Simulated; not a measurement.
Reaction (formal exchange of groups at the Se–B bond): `NB(O)[SeH]` + `CO[SiH2]F` → `CO[SiH](F)[SeH]` + `NBO`

Calculated with an electronic-structure code (gas phase, PBE0-D4/def2-TZVP geometries, no zero-point term in ΔE). CCSD(T)/CBS adds triple-zeta CCSD(T) − MP2 to the extrapolated MP2 energy (def2 sets, frozen cores). This one scheme is used for every species. Functionals use def2-TZVPP. For Se outer-core shells are correlated without core-valence functions, which leaves a few kJ/mol of doubt a bond. Scalar relativity is left out up to krypton. Each species was taken in one conformer, which may not be the lowest.

Is it downhill or uphill in electronic energy at CCSD(T)/CBS, and by how much? (Estimate.)

The program gave: Downhill: ΔE = -25.1 kJ/mol.

What do these levels give: r2SCAN-D4, PBE0, SCS-MP2/def2-TZVPP, CCSD(T)/def2-TZVPP, HF/def2-QZVPP, SCS-MP2/def2-QZVPP? (Estimate.)

The program gave: r2SCAN-D4 -27.5, PBE0 -25.8, SCS-MP2/def2-TZVPP -19.9, CCSD(T)/def2-TZVPP -20.7, HF/def2-QZVPP -20.6, SCS-MP2/def2-QZVPP -22.4 kJ/mol.

Largest T1 diagnostic among the species: 0.012.

Leaving LDA and LC-ωPBE aside and taking each functional with its dispersion term where it has one, the values, not all of them listed here, spread over 4.7 kJ/mol, from PBE-D4 to B2PLYP. At CCSD(T), def2-SVP lies +11.5 kJ/mol from the extrapolated value and def2-TZVPP +4.4 kJ/mol.

Wall times of runs on species here (7 to 10 atoms): PBE-D4/def2-TZVPP single point (4 runs), 1.5 to 3 s each; PBE0-D4/def2-TZVP vibrational analysis (4 runs), 62 s to 2.1 min each. They ran on 2 to 4 threads of Intel Xeon Platinum 8488C or Intel Xeon Platinum 8581C (where recorded). Some hosts were shared with other jobs. The program was a development build.
